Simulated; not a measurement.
The numbers below are computed, except where a source is named.
Kinetic energies: the exact non-interacting value of the Kohn-Sham orbitals and orbital-free approximations, in hartree. Species: Ba44+ [Ne] 3s2; K [Ar] 4s1; No [Rn] 5f14 7s2. Level of theory: non-relativistic Kohn-Sham, exchange-only B88, spin-polarised, spherical densities, point nucleus (a radial shooting solver on a logarithmic mesh with Libxc functionals). Every spin shell is full or empty, so the densities are truly spherical. Functionals are evaluated on that one density, not self-consistently.

| functional | Ba44+ | K | No |
|---|---|---|---|
| exact | 6050.07 | 599.148 | 32789.9 |
| Thomas-Fermi | 5655.1 | 557.25 | 31394 |
| von Weizsacker | 3252.7 | 344.49 | 10691 |
| TF + vW | 8907.9 | 901.74 | 42086 |
| LC94 | 6059.5 | 599.88 | 32803 |
| Perdew 92 | 6017.3 | 595.60 | 32584 |
| Pearson | 5971.3 | 590.71 | 32540 |
| LKT | 7652.2 | 769.79 | 37554 |
| Ernzerhof | 6049.6 | 598.78 | 32642 |

Timing: 3 timed runs behind this needed 0.1 to 0.35 s of wall time each, on one thread of Intel Xeon Platinum 8488C. The hosts were shared with other jobs.
